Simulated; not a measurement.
Results of a calculation; reference values are marked as such.
All-electron atom: Ru IV in [Kr] 4d5.

Level of theory: scalar-relativistic Kohn-Sham, r2SCAN, spin-polarised, spherical densities, finite nucleus; open shells are filled with parallel spins first (spin-orbit coupling, left out, can overturn this in heavy ions); meta-GGA in the generalised Kohn-Sham scheme; Fermi nuclear charge, rms radius 4.4809 fm (a radial shooting solver on a logarithmic mesh with Libxc functionals).

Energy parts (eV):
part                       energy
total                 -123254.060
kinetic                127462.535
electron-nucleus      -295898.849
Hartree                 48803.284
exchange-correlation    -3621.029

Orbitals (lengths in bohr, moments of r in powers of bohr):
| orbital | occ. | eigenvalue (eV) | <r> |
|---|---|---|---|
| 1s down | 1 | -22018.23 | 0.03344 |
| 1s up | 1 | -22018.20 | 0.03344 |
| 2s up | 1 | -3209.462 | 0.1456 |
| 2s down | 1 | -3208.277 | 0.1456 |
| 2p up | 3 | -2875.322 | 0.1270 |
| 2p down | 3 | -2874.462 | 0.1270 |
| 3s up | 1 | -599.6936 | 0.4016 |
| 3s down | 1 | -599.3664 | 0.4017 |
| 3p up | 3 | -488.9969 | 0.4023 |
| 3p down | 3 | -488.5427 | 0.4023 |
| 3d up | 5 | -311.5411 | 0.3840 |
| 3d down | 5 | -310.6128 | 0.3840 |
| 4s up | 1 | -115.0894 | 1.017 |
| 4s down | 1 | -110.1835 | 1.010 |
| 4p up | 3 | -84.1049 | 1.114 |
| 4p down | 3 | -78.7858 | 1.105 |
| 4d up | 5 | -39.3624 | 1.421 |
| 4d down | 0 | -33.4137 | 1.424 |
| 5s up | 0 | -28.8351 | 2.484 |
| 5p up | 0 | -21.6177 | 2.910 |

The highest occupied level is 4d up at -39.362 eV. Summed over all electrons, <r^2> = 26.01 bohr^2, which gives a Langevin (diamagnetic) susceptibility term of -20.6 x 10^-6 cm^3/mol. For comparison, the ionisation energy in NIST's Atomic Spectra Database is 45 eV (theoretical). In exact Kohn-Sham theory the highest level is minus the ionisation energy, but local and semilocal functionals leave it too shallow, through self-interaction and a potential that decays too fast; potentials with the right tail come closer. The electron density at the nucleus is 1.124e+05 e/bohr^3 (large components only).

Time and hardware: the run behind this took 0.33 s (wall time) on one thread (processor not recorded).
